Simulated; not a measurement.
Minus the highest occupied eigenvalue as an estimate of the ionisation energy, U60+ to U79+. The LB94 potential has the -1/r tail that LDA and GGA lack but no energy functional. Calculated with a radial shooting solver on a logarithmic mesh with Libxc functionals: Dirac Kohn-Sham, LB94 model potential, spin-unpolarised, spherical densities, finite nucleus; open shells fill j = l - 1/2 first; Fermi nuclear charge, rms radius 5.8571 fm.

species      configuration   HOMO  -e(HOMO) (eV)  <r> (bohr)  IE, NIST (eV)       kind
U60+     [Ar] 3d10 4s2 4p2  4p1/2         4238.3       0.281           4214     theory
U61+     [Ar] 3d10 4s2 4p1  4p1/2         4322.9       0.280           4299     theory
U62+         [Ar] 3d10 4s2  4s1/2         4548.6       0.284           4513     theory
U63+         [Ar] 3d10 4s1  4s1/2         4633.2       0.283           4598  semi-emp.
U64+             [Ar] 3d10  3d5/2         7366.8       0.136           7393     theory
U65+              [Ar] 3d9  3d5/2         7537.8       0.135           7550     theory
U66+              [Ar] 3d8  3d5/2         7710.3       0.134           7730     theory
U67+              [Ar] 3d7  3d5/2         7884.3       0.133           7910     theory
U68+              [Ar] 3d6  3d5/2         8059.7       0.132           8090     theory
U69+              [Ar] 3d5  3d5/2         8236.6       0.132           8260     theory
U70+              [Ar] 3d4  3d3/2         8626.8       0.126           8650     theory
U71+              [Ar] 3d3  3d3/2         8812.8       0.125           8830     theory
U72+              [Ar] 3d2  3d3/2         9000.3       0.125           9030     theory
U73+              [Ar] 3d1  3d3/2         9189.2       0.124           9210     theory
U74+                  [Ar]  3p3/2         9718.1       0.145           9720     theory
U75+          [Ne] 3s2 3p5  3p3/2         9881.5       0.144           9870     theory
U76+          [Ne] 3s2 3p4  3p3/2        10045.8       0.144          10040     theory
U77+          [Ne] 3s2 3p3  3p3/2        10211.0       0.143          10200     theory
U78+          [Ne] 3s2 3p2  3p1/2        11452.3       0.128          11410     theory
U79+          [Ne] 3s2 3p1  3p1/2        11638.2       0.127          11600     theory

Reference values: NIST Atomic Spectra Database (exp. = measured, semi-emp. = semi-empirical, theory = theoretical value adopted there). Spin polarisation and multiplet splitting are left out.

Beside tabulated values, note that spin-unpolarised runs miss the spin-polarisation part of the exchange energy of open shells.

Cost: 20 timed runs behind this took 0.11 to 0.18 s of wall time each (median 0.14 s), on one thread (processor not recorded).
